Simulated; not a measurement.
Results of a calculation; reference values are marked as such.
Cm II, 95 electrons, occupied as [Rn] 5f(up 7, down 0) 7s2 (the NIST ground configuration).

Level of theory: non-relativistic Kohn-Sham, r2SCAN, spin-polarised, spherical densities, point nucleus; meta-GGA in the generalised Kohn-Sham scheme; relativity is left out, which matters for an element this heavy (a radial shooting solver on a logarithmic mesh with Libxc functionals).

Energy parts (hartree):
part                       energy
total                 -28397.5159
kinetic                28392.0742
electron-nucleus      -67330.7742
Hartree                11008.4702
exchange-correlation    -467.2860

Orbitals (lengths in bohr, moments of r in powers of bohr; <r^-3> diverges for s and p1/2):
orbital  occ.  eigenvalue (hartree)   <1/r>  <r^-3>       <r^4>
1s up       1             -4037.322   95.43       -   2.764e-07
1s down     1             -4037.322   95.43       -   2.764e-07
2s up       1             -707.8734   22.68       -  0.00004294
2s down     1             -707.8721   22.68       -  0.00004294
2p up       3             -685.6314   22.72   32130  0.00002657
2p down     3             -685.6306   22.72   32130  0.00002656
3s up       1             -181.6127   8.975       -    0.001362
3s down     1             -181.5458   8.976       -    0.001362
3p up       3             -170.6573   8.934    7355    0.001177
3p down     3             -170.5972   8.935    7357    0.001177
3d up       5             -150.2130   8.882    1342   0.0007455
3d down     5             -150.1713   8.883    1342   0.0007451
4s up       1             -47.37361   4.107       -     0.02536
4s down     1             -47.36497   4.106       -     0.02533
4p up       3             -42.21274   4.028    1944     0.02588
4p down     3             -42.20080   4.027    1943     0.02585
4d up       5             -32.58989   3.878   327.4     0.02638
4d down     5             -32.56897   3.877   327.1     0.02633
4f up       7             -19.24994   3.654   86.15     0.02541
4f down     7             -19.20555   3.653   86.09     0.02530
5s up       1             -10.82677   1.916       -      0.4335
5s down     1             -10.62499   1.928       -      0.4267
5p up       3              -8.76928   1.828   470.5      0.5176
5p down     3              -8.55595   1.840   478.3      0.5098
5d up       5              -5.14296   1.633   67.26      0.8135
5d down     5              -4.90994   1.643   68.44      0.8103
5f up       7              -0.94760   1.191   10.06       3.930
6s up       1              -1.85448  0.8280       -       10.49
6s down     1              -1.73156  0.7983       -       11.82
6p up       3              -1.25799  0.7392   78.48       16.92
6p down     3              -1.16566  0.7095   69.68       19.40
7s up       1              -0.34439  0.3088       -       438.6
7s down     1              -0.32798  0.2963       -       513.2

The highest occupied level is 7s down at -8.925 eV. The density falls to 0.001 e/bohr^3 at r = 5.22 bohr. Summed over all electrons, <r^2> = 89.77 bohr^2, which gives a Langevin (diamagnetic) susceptibility term of -71.1 x 10^-6 cm^3/mol. Virial ratio -V/T = 2.00019. The electron density at the nucleus is 6.395e+05 e/bohr^3. The spin density at the nucleus is 2.115 e/bohr^3 (1s 0.007, 2s -0.397, 3s -2.124, 4s 1.529, 5s -7.914, 6s 9.802, 7s 1.213). Spin moment in Bohr magnetons: 7.

Empty levels of this run are not shown, since the potential may be unsettled where no density lies.

Time and hardware: the run behind this took 0.58 s (wall time) on one thread (processor not recorded).
